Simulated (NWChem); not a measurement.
System: C5H4O; SMILES C#C[C@@H]1C=CO1

```xyz
10

C      0.0111    -2.4940    -0.3110
C      0.0021    -1.3494     0.0825
C     -0.0393     0.0103     0.5880
C     -1.0458     0.9834     0.0072
C      0.0175     1.6734    -0.4251
O      1.0183     0.8622     0.0397
H      0.0248    -3.5069    -0.6698
H      0.0349     0.0230     1.6888
H     -2.1287     1.0495    -0.0228
H      0.2495     2.5948    -0.9639
```
Atoms are numbered in this order, from 1.

Program: NWChem. Medium grid unless said otherwise, to which SCAN and Minnesota functionals are sensitive. Coordinates come from a PBE0/def2-SVP optimisation. Total energies of different functionals are on different scales.

| level | energy (Ha) | highest occupied level (eV) | orbital gap (eV) | dipole (D) |
|---|---|---|---|---|
| PBE/def2-TZVP | -267.7853 | -5.59 | 4.60 | 1.10 |
| B3LYP/def2-TZVP | -268.1130 | ? | ? | ? |
| r2SCAN/def2-TZVP | -267.9549 | -5.80 | 5.10 | 1.17 |
| Hartree-Fock/def2-TZVP | -266.4777 | -9.57 | 13.43 | 1.51 |
| BLYP/def2-TZVP | -268.0278 | -5.44 | 4.60 | 1.15 |
| M06-2X/def2-TZVP | -268.0012 | -8.14 | 9.17 | 1.33 |

Task: Complete the blanks.

Result: 
- B3LYP/def2-TZVP, highest occupied level (eV): -6.60
- B3LYP/def2-TZVP, orbital gap (eV): 6.43
- B3LYP/def2-TZVP, dipole (D): 1.26
